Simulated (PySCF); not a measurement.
PySCF job for methylselanylethene (C3H6Se), SMILES C=C[Se]C, PBE/def2-TZVP. Geometry: B3LYP-D3(BJ)/def2-SVP. The values are those of a single conformer.

```python
import numpy as np
from pyscf import gto, scf, dft, lo
from pyscf.data import radii
from pyscf.prop.polarizability import rks as pol

mol = gto.M(
    atom='''
    C     2.17823790   -1.00645709   -0.40882268
    C     0.95718828   -0.93720379    0.13034718
    Se   -0.20078476    0.56997659   -0.01998988
    C    -1.88831940   -0.37932455    0.29714268
    H     2.58495143   -0.21038916   -1.03955992
    H     2.81891597   -1.87305996   -0.22201786
    H     0.56551546   -1.74930190    0.75330069
    H    -2.09585916   -1.08458890   -0.51829951
    H    -2.67872131    0.38259362    0.33376135
    H    -1.85076141   -0.90654540    1.26046800
    ''',
    basis='def2-TZVP',
    charge=0,
    spin=0,
    max_memory=1600,
    verbose=4,
)
mf = dft.RKS(mol, xc='pbe').density_fit(auxbasis='def2-universal-jkfit')
mf.grids.level = 3
mf.conv_tol = 1e-10
mf.max_cycle = 100
mf.kernel()
mf.analyze()

# [left out here: the lines that compute and print the populations, bond orders and multipoles]
```

Log of the run:

```
PySCF version 2.14.0

[INPUT] verbose = 4
[INPUT] num. atoms = 10
[INPUT] num. electrons = 58
[INPUT] charge = 0
[INPUT] spin (= nelec alpha-beta = 2S) = 0
[INPUT] symmetry False subgroup None
[INPUT] Mole.unit = angstrom
[INPUT] Symbol           X                Y                Z      unit          X                Y                Z       unit  Magmom
[INPUT]  1 C      2.178237900000  -1.006457090000  -0.408822680000 AA    4.116273065148  -1.901928256227  -0.772562898711 Bohr   0.0
[INPUT]  2 C      0.957188280000  -0.937203790000   0.130347180000 AA    1.808823698843  -1.771058486004   0.246320471309 Bohr   0.0
[INPUT]  3 Se    -0.200784760000   0.569976590000  -0.019989880000 AA   -0.379428206387   1.077099652514  -0.037775398463 Bohr   0.0
[INPUT]  4 C     -1.888319400000  -0.379324550000   0.297142680000 AA   -3.568406501703  -0.716819511824   0.561518285119 Bohr   0.0
[INPUT]  5 H      2.584951430000  -0.210389160000  -1.039559920000 AA    4.884850248003  -0.397577891977  -1.964483538875 Bohr   0.0
[INPUT]  6 H      2.818915970000  -1.873059960000  -0.222017860000 AA    5.326979151463  -3.539570339289  -0.419552950162 Bohr   0.0
[INPUT]  7 H      0.565515460000  -1.749301900000   0.753300690000 AA    1.068669338607  -3.305701500181   1.423531993546 Bohr   0.0
[INPUT]  8 H     -2.095859160000  -1.084588900000  -0.518299510000 AA   -3.960599808061  -2.049575978743  -0.979444124396 Bohr   0.0
[INPUT]  9 H     -2.678721310000   0.382593620000   0.333761350000 AA   -5.062049639936   0.722997158806   0.630717542465 Bohr   0.0
[INPUT] 10 H     -1.850761410000  -0.906545400000   1.260468000000 AA   -3.497432186814  -1.713122525484   2.381939308778 Bohr   0.0

nuclear repulsion = 245.179639475657
number of shells = 73
number of NR pGTOs = 289
number of NR cGTOs = 177
basis = def2-TZVP
ecp = {}


[settings echo left out]
init E= -2518.16076166802
  HOMO = -0.23973414409749  LUMO = -0.101352753688538  gap/eV = 3.76555
[...]
MO #111 energy= 1.90274899772516   occ= 0
MO #112 energy= 1.93639528875259   occ= 0
MO #113 energy= 1.97911919852683   occ= 0
MO #114 energy= 2.03695432755678   occ= 0
MO #115 energy= 2.07325784543059   occ= 0
MO #116 energy= 2.13728357008723   occ= 0
MO #117 energy= 2.1810133174298    occ= 0
MO #118 energy= 2.20416526542359   occ= 0
MO #119 energy= 2.24862654690995   occ= 0
MO #120 energy= 2.32126670827877   occ= 0
MO #121 energy= 2.32693124947148   occ= 0
MO #122 energy= 2.34732709447185   occ= 0
MO #123 energy= 2.36324584290067   occ= 0
MO #124 energy= 2.43955783821658   occ= 0
MO #125 energy= 2.44975002743683   occ= 0
MO #126 energy= 2.47772628414396   occ= 0
MO #127 energy= 2.51251680208791   occ= 0
MO #128 energy= 2.5329747890644    occ= 0
MO #129 energy= 2.57220806972486   occ= 0
MO #130 energy= 2.6010595186932    occ= 0
MO #131 energy= 2.69615626743633   occ= 0
MO #132 energy= 2.72226497475113   occ= 0
MO #133 energy= 2.7618488270524    occ= 0
MO #134 energy= 2.7688244310096    occ= 0
MO #135 energy= 2.80793709172792   occ= 0
MO #136 energy= 2.82569675083678   occ= 0
MO #137 energy= 2.96492298106021   occ= 0
MO #138 energy= 2.98943241580307   occ= 0
MO #139 energy= 2.99560801530992   occ= 0
MO #140 energy= 3.03476521223541   occ= 0
MO #141 energy= 3.05826377125014   occ= 0
MO #142 energy= 3.07792440429386   occ= 0
MO #143 energy= 3.09856389634776   occ= 0
MO #144 energy= 3.15394161385217   occ= 0
MO #145 energy= 3.16105901869785   occ= 0
MO #146 energy= 3.17702954923798   occ= 0
MO #147 energy= 3.18845662661016   occ= 0
MO #148 energy= 3.23437623888628   occ= 0
MO #149 energy= 3.24711134985389   occ= 0
MO #150 energy= 3.28897372537188   occ= 0
MO #151 energy= 3.31510060910553   occ= 0
MO #152 energy= 3.33763227712178   occ= 0
MO #153 energy= 3.38149365252574   occ= 0
MO #154 energy= 3.45213339745437   occ= 0
MO #155 energy= 3.46792421454701   occ= 0
MO #156 energy= 3.49011805762637   occ= 0
MO #157 energy= 3.51149512309339   occ= 0
MO #158 energy= 3.59475931419282   occ= 0
MO #159 energy= 3.60818480741206   occ= 0
MO #160 energy= 3.66564656871842   occ= 0
MO #161 energy= 3.68849411989866   occ= 0
MO #162 energy= 3.77036607087838   occ= 0
MO #163 energy= 3.96673500769581   occ= 0
MO #164 energy= 4.05812117806135   occ= 0
MO #165 energy= 4.07862046942349   occ= 0
MO #166 energy= 4.12188193001328   occ= 0
MO #167 energy= 4.24748661426643   occ= 0
MO #168 energy= 4.26105788201713   occ= 0
MO #169 energy= 4.29619691102026   occ= 0
MO #170 energy= 4.36193238469386   occ= 0
MO #171 energy= 4.47103829492533   occ= 0
MO #172 energy= 4.56699310931529   occ= 0
MO #173 energy= 4.70636482116597   occ= 0
MO #174 energy= 6.8826026516875    occ= 0
MO #175 energy= 21.7083027679217   occ= 0
MO #176 energy= 21.8626617114212   occ= 0
MO #177 energy= 22.2812212174724   occ= 0
 ** Mulliken pop on meta-lowdin orthogonal AOs  **
 ** Mulliken pop  **
pop of  0 C 1s            1.99985
pop of  0 C 2s            1.02458
pop of  0 C 3s            0.00378
pop of  0 C 4s            0.00055
pop of  0 C 5s            0.00005
pop of  0 C 2px           1.06747
pop of  0 C 2py           1.10281
pop of  0 C 2pz           1.06155
pop of  0 C 3px           0.00511
pop of  0 C 3py           0.00395
pop of  0 C 3pz           0.00471
pop of  0 C 4px           0.00103
pop of  0 C 4py           0.00038
pop of  0 C 4pz           0.00063
pop of  0 C 3dxy          0.00070
pop of  0 C 3dyz          0.00108
pop of  0 C 3dz^2         0.00069
pop of  0 C 3dxz          0.00135
pop of  0 C 3dx2-y2       0.00134
pop of  0 C 4dxy          0.00038
pop of  0 C 4dyz          0.00010
pop of  0 C 4dz^2         0.00009
pop of  0 C 4dxz          0.00014
pop of  0 C 4dx2-y2       0.00004
pop of  0 C 4f-3          0.00013
pop of  0 C 4f-2          0.00038
pop of  0 C 4f-1          0.00026
pop of  0 C 4f+0          0.00032
pop of  0 C 4f+1          0.00022
pop of  0 C 4f+2          0.00041
pop of  0 C 4f+3          0.00061
pop of  1 C 1s            1.99986
pop of  1 C 2s            1.05326
pop of  1 C 3s            0.00389
pop of  1 C 4s            0.00108
pop of  1 C 5s            0.00009
pop of  1 C 2px           1.06105
pop of  1 C 2py           1.02535
pop of  1 C 2pz           1.05562
pop of  1 C 3px           0.00338
pop of  1 C 3py           0.00286
pop of  1 C 3pz           0.00204
pop of  1 C 4px           0.00095
pop of  1 C 4py           0.00060
pop of  1 C 4pz           0.00063
pop of  1 C 3dxy          0.00144
pop of  1 C 3dyz          0.00155
pop of  1 C 3dz^2         0.00119
pop of  1 C 3dxz          0.00193
pop of  1 C 3dx2-y2       0.00129
pop of  1 C 4dxy          0.00036
pop of  1 C 4dyz          0.00020
pop of  1 C 4dz^2         0.00013
pop of  1 C 4dxz          0.00014
pop of  1 C 4dx2-y2       0.00020
pop of  1 C 4f-3          0.00021
pop of  1 C 4f-2          0.00037
pop of  1 C 4f-1          0.00032
pop of  1 C 4f+0          0.00045
pop of  1 C 4f+1          0.00028
pop of  1 C 4f+2          0.00046
pop of  1 C 4f+3          0.00070
pop of  2 Se 1s           1.99997
pop of  2 Se 2s           1.99959
pop of  2 Se 3s           1.99861
pop of  2 Se 4s           1.76854
pop of  2 Se 5s           0.00350
pop of  2 Se 6s           0.00158
pop of  2 Se 2px          1.99998
pop of  2 Se 2py          1.99998
pop of  2 Se 2pz          1.99998
pop of  2 Se 3px          1.99972
pop of  2 Se 3py          1.99974
pop of  2 Se 3pz          1.99980
pop of  2 Se 4px          0.92417
pop of  2 Se 4py          1.24682
pop of  2 Se 4pz          1.85962
pop of  2 Se 5px          0.00732
pop of  2 Se 5py          0.00298
pop of  2 Se 5pz          0.00272
pop of  2 Se 6px          0.00138
pop of  2 Se 6py          0.00052
pop of  2 Se 6pz          0.00036
pop of  2 Se 3dxy         1.99971
pop of  2 Se 3dyz         1.99980
pop of  2 Se 3dz^2        1.99979
pop of  2 Se 3dxz         1.99978
pop of  2 Se 3dx2-y2      1.99974
pop of  2 Se 4dxy         0.00497
pop of  2 Se 4dyz         0.00267
pop of  2 Se 4dz^2        0.00372
pop of  2 Se 4dxz         0.00178
pop of  2 Se 4dx2-y2      0.00280
pop of  2 Se 5dxy         0.00035
pop of  2 Se 5dyz         0.00015
pop of  2 Se 5dz^2        0.00013
pop of  2 Se 5dxz         0.00027
pop of  2 Se 5dx2-y2      0.00052
pop of  2 Se 6dxy         0.00008
pop of  2 Se 6dyz         0.00003
pop of  2 Se 6dz^2        0.00002
pop of  2 Se 6dxz         0.00001
pop of  2 Se 6dx2-y2      0.00003
pop of  2 Se 4f-3         0.00022
pop of  2 Se 4f-2         0.00010
pop of  2 Se 4f-1         0.00038
pop of  2 Se 4f+0         0.00037
pop of  2 Se 4f+1         0.00022
pop of  2 Se 4f+2         0.00003
pop of  2 Se 4f+3         0.00019
pop of  3 C 1s            1.99985
pop of  3 C 2s            1.09225
pop of  3 C 3s            0.00235
pop of  3 C 4s            0.00198
pop of  3 C 5s            0.00011
pop of  3 C 2px           1.05075
pop of  3 C 2py           1.12089
pop of  3 C 2pz           1.15224
pop of  3 C 3px           0.00163
pop of  3 C 3py           0.00142
pop of  3 C 3pz           0.00172
pop of  3 C 4px           0.00025
pop of  3 C 4py           0.00047
pop of  3 C 4pz           0.00032
pop of  3 C 3dxy          0.00155
pop of  3 C 3dyz          0.00118
pop of  3 C 3dz^2         0.00132
pop of  3 C 3dxz          0.00120
pop of  3 C 3dx2-y2       0.00057
pop of  3 C 4dxy          0.00019
pop of  3 C 4dyz          0.00020
pop of  3 C 4dz^2         0.00011
pop of  3 C 4dxz          0.00012
pop of  3 C 4dx2-y2       0.00014
pop of  3 C 4f-3          0.00052
pop of  3 C 4f-2          0.00015
pop of  3 C 4f-1          0.00123
pop of  3 C 4f+0          0.00010
pop of  3 C 4f+1          0.00003
pop of  3 C 4f+2          0.00002
pop of  3 C 4f+3          0.00014
pop of  4 H 1s            0.86792
pop of  4 H 2s            0.00491
pop of  4 H 3s            0.00263
pop of  4 H 2px           0.00015
pop of  4 H 2py           0.00042
pop of  4 H 2pz           0.00042
pop of  5 H 1s            0.86167
pop of  5 H 2s            0.00482
pop of  5 H 3s            0.00261
pop of  5 H 2px           0.00029
pop of  5 H 2py           0.00050
pop of  5 H 2pz           0.00025
pop of  6 H 1s            0.86866
pop of  6 H 2s            0.00490
pop of  6 H 3s            0.00280
pop of  6 H 2px           0.00019
pop of  6 H 2py           0.00046
pop of  6 H 2pz           0.00035
pop of  7 H 1s            0.86012
pop of  7 H 2s            0.00437
pop of  7 H 3s            0.00278
pop of  7 H 2px           0.00014
pop of  7 H 2py           0.00025
pop of  7 H 2pz           0.00043
pop of  8 H 1s            0.85297
pop of  8 H 2s            0.00419
pop of  8 H 3s            0.00260
pop of  8 H 2px           0.00038
pop of  8 H 2py           0.00029
pop of  8 H 2pz           0.00004
pop of  9 H 1s            0.86346
pop of  9 H 2s            0.00415
pop of  9 H 3s            0.00271
pop of  9 H 2px           0.00016
pop of  9 H 2py           0.00015
pop of  9 H 2pz           0.00050
 [note: PySCF takes these on meta-Lowdin orbitals]
 ** Mulliken atomic charges  **
charge of    0C =     -0.28470
charge of    1C =     -0.22190
charge of    2Se =      0.16526
charge of    3C =     -0.43502
charge of    4H =      0.12355
charge of    5H =      0.12987
charge of    6H =      0.12264
charge of    7H =      0.13191
charge of    8H =      0.13952
charge of    9H =      0.12887
Dipole moment(X, Y, Z, Debye): -0.91463, -0.98593,  0.31582
Mulliken charges [-0.2884 -0.1496  0.0792 -0.4354  0.1208  0.1225  0.1143  0.1492  0.1452
  0.142 ] spin [0. 0. 0. 0. 0. 0. 0. 0. 0. 0.]
lowdin charges [-0.262  -0.417   0.4479 -0.4962  0.1227  0.1267  0.1314  0.1135  0.1195
  0.1134] spin [0. 0. 0. 0. 0. 0. 0. 0. 0. 0.]
meta_lowdin charges [-0.2847 -0.2219  0.1653 -0.435   0.1236  0.1299  0.1226  0.1319  0.1395
  0.1289] spin [0. 0. 0. 0. 0. 0. 0. 0. 0. 0.]
IAO charges [-0.3394 -0.2784  0.2097 -0.5442  0.1526  0.1587  0.152   0.1619  0.1689
  0.1582] spin [0. 0. 0. 0. 0. 0. 0. 0. 0. 0.]
bond order C1-C2: Mayer 1.913, Wiberg (Lowdin) 2.227
bond order C1-Se3: Mayer 0.109, Wiberg (Lowdin) 0.281
bond order C2-Se3: Mayer 1.121, Wiberg (Lowdin) 1.478
bond order C2-C4: Mayer 0.013, Wiberg (Lowdin) 0.120
bond order Se3-C4: Mayer 1.043, Wiberg (Lowdin) 1.425
bond order C1-H5: Mayer 0.950, Wiberg (Lowdin) 0.891
bond order C2-H5: Mayer 0.003, Wiberg (Lowdin) 0.117
bond order C1-H6: Mayer 0.938, Wiberg (Lowdin) 0.884
bond order C2-H6: Mayer 0.014, Wiberg (Lowdin) 0.123
bond order C1-H7: Mayer 0.006, Wiberg (Lowdin) 0.115
bond order C2-H7: Mayer 0.925, Wiberg (Lowdin) 0.850
bond order C4-H8: Mayer 0.953, Wiberg (Lowdin) 0.938
bond order C4-H9: Mayer 0.956, Wiberg (Lowdin) 0.932
bond order C4-H10: Mayer 0.953, Wiberg (Lowdin) 0.934
dipole / D [-0.9146 -0.9859  0.3158] traceless quadrupole (Buckingham) / D A [[ 4.4323 -0.5417 -2.077 ]
 [-0.5417 -0.1137 -2.2959]
 [-2.077  -2.2959 -4.3186]]
ESP charges [-0.5261 -0.0676 -0.0236 -0.6477  0.2355  0.1968  0.1745  0.2167  0.2478
  0.1937]
Isotropic polarizability 66.9601090675
Polarizability anisotropy 37.7073413835
 [note: both in bohr^3. PySCF takes this anisotropy from the diagonal elements alone, so it depends on the axes; the off-diagonal elements (xy -10.30, xz -9.23, yz -1.73) make the rotation-invariant anisotropy larger]
```

The calculation finished and met its thresholds.
